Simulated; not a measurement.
Computed with an electronic-structure code on PBE0-D4/def2-TZVP structures; ΔE is electronic, products minus reactants. CBS: MP2 limit from def2 TZ/QZ plus the TZ coupled-cluster correction, frozen cores. Functionals use def2-TZVPP. B3LYP here is the variant with VWN-RPA as its local correlation; programs differ in this. Each species was taken in one conformer, which may not be the lowest.

`CO[SiH](F)S[SiH2]Cl` + `C[Si](F)(F)Cl` → `CO[SiH](C)F` + `F[Si](F)(Cl)S[SiH2]Cl`  (redistribution)

`CO[SiH](F)S[SiH2]Cl`:

Z-matrix (Å, degrees):
```
C
O 1 1.414
H 1 1.093 2 111.0
H 1 1.090 2 107.8 3 119.3
H 1 1.094 2 111.1 3 -121.6
Si 2 1.614 1 127.7 3 64.5
S 6 2.132 2 109.0 1 49.5
F 6 1.594 2 110.6 1 -69.1
H 6 1.470 2 108.5 1 173.0
Si 7 2.125 6 97.6 2 165.8
Cl 10 2.051 7 111.7 6 -88.2
H 10 1.479 7 110.4 6 31.1
H 10 1.477 7 107.2 6 153.7
```

`C[Si](F)(F)Cl`:

Z-matrix (Å, degrees):
```
C
Si 1 1.832
H 1 1.091 2 110.4
H 1 1.092 2 110.1 3 120.0
H 1 1.092 2 110.4 3 -120.0
F 2 1.582 1 111.0 3 -179.3
F 2 1.582 1 111.0 3 -61.0
Cl 2 2.029 1 112.6 3 59.9
```

`CO[SiH](C)F`:

```xyz
12

C     1.327    0.224   -1.658
O     0.513   -0.389   -0.683
Si   -0.283    0.407    0.493
C    -1.319   -0.809    1.412
F     0.768    1.077    1.500
H     1.473   -0.482   -2.477
H     0.861    1.131   -2.060
H     2.304    0.487   -1.242
H    -1.041    1.543   -0.092
H    -0.698   -1.609    1.820
H    -2.063   -1.256    0.749
H    -1.842   -0.324    2.239
```

`F[Si](F)(Cl)S[SiH2]Cl`:

Z-matrix (Å, degrees):
```
Si
F 1 1.579
Cl 1 2.015 2 108.1
F 1 1.575 2 107.9 3 -116.6
S 1 2.099 2 111.0 3 125.6
Si 5 2.141 1 100.0 2 -32.1
Cl 6 2.044 5 112.0 1 -59.8
H 6 1.475 5 111.1 1 61.0
H 6 1.477 5 103.8 1 -177.7
```

```json
{"level": "PBE-D4", "ΔE (kJ/mol)": "16.9", "difference from CCSD(T)/CBS": "-2.2"}
{"level": "r2SCAN-D4", "ΔE (kJ/mol)": "18.5", "difference from CCSD(T)/CBS": "-0.6"}
{"level": "PBE0-D4", "ΔE (kJ/mol)": "17.8", "difference from CCSD(T)/CBS": "-1.3"}
{"level": "ωB97X-V", "ΔE (kJ/mol)": "17.9", "difference from CCSD(T)/CBS": "-1.2"}
{"level": "ωB97M-V", "ΔE (kJ/mol)": "17.6", "difference from CCSD(T)/CBS": "-1.5"}
{"level": "B2PLYP", "ΔE (kJ/mol)": "19.4", "difference from CCSD(T)/CBS": "0.3"}
{"level": "PBE", "ΔE (kJ/mol)": "19.1", "difference from CCSD(T)/CBS": "0.0"}
{"level": "B3LYP", "ΔE (kJ/mol)": "19.7", "difference from CCSD(T)/CBS": "0.6"}
{"level": "MP2/def2-TZVPP", "ΔE (kJ/mol)": "19.0", "difference from CCSD(T)/CBS": "-0.1"}
{"level": "CCSD/def2-TZVPP", "ΔE (kJ/mol)": "19.6", "difference from CCSD(T)/CBS": "0.5"}
{"level": "CCSD(T)/def2-TZVPP", "ΔE (kJ/mol)": "19.3", "difference from CCSD(T)/CBS": "0.2"}
{"level": "HF/def2-QZVPP", "ΔE (kJ/mol)": "22.1", "difference from CCSD(T)/CBS": "3.0"}
{"level": "MP2/def2-QZVPP", "ΔE (kJ/mol)": "18.9", "difference from CCSD(T)/CBS": "-0.2"}
{"level": "SCS-MP2/def2-QZVPP", "ΔE (kJ/mol)": "19.0", "difference from CCSD(T)/CBS": "-0.1"}
{"level": "MP2/CBS(def2)", "ΔE (kJ/mol)": "18.8", "difference from CCSD(T)/CBS": "-0.3"}
{"level": "CCSD/CBS(def2)", "ΔE (kJ/mol)": "19.5", "difference from CCSD(T)/CBS": "0.4"}
{"level": "CCSD(T)/CBS", "ΔE (kJ/mol)": "19.1", "difference from CCSD(T)/CBS": "0"}
```

Largest T1 diagnostic among the species: 0.011.

The D4 term adds −3.7 kJ/mol with B3LYP and −2.0 kJ/mol with PBE0; it sums over pairs of atoms, weighted by their polarisabilities, and B3LYP, whose exchange is more repulsive, gets the larger term.

CCSD(T)/CBS has its own doubt, a few kJ/mol and more with outer-core shells, so smaller differences from it don't rank the levels.

Wall times of runs on species here (8 to 13 atoms): PBE-D4/def2-TZVPP single point (4 runs), 1.3 to 7 s each on 2 to 4 threads, plus one NVIDIA H100 GPU for 2 of the runs; PBE0-D4/def2-TZVPP single point (4 runs), 1.6 to 8.5 s each on 2 to 4 threads, plus one NVIDIA H100 GPU for 2 of the runs; B97M-V/def2-TZVPP single point (2 runs), 3.6 to 12 s each on 4 threads; MP2/def2-QZVPP single point (4 runs), 9 to 35 s each on 2 to 4 threads, plus one NVIDIA H100 GPU for 2 of the runs; CCSD(T)/def2-TZVPP single point (4 runs), 19 s to 4 min each on 2 to 4 threads, plus one NVIDIA H100 GPU for 2 of the runs; PBE0-D4/def2-TZVP vibrational analysis (2 runs), 60 s to 2.8 min each on 4 threads. They ran on various AMD EPYC, Arm Neoverse and Intel Xeon processors. The hosts and some GPUs were shared with other jobs. The program was a development build.
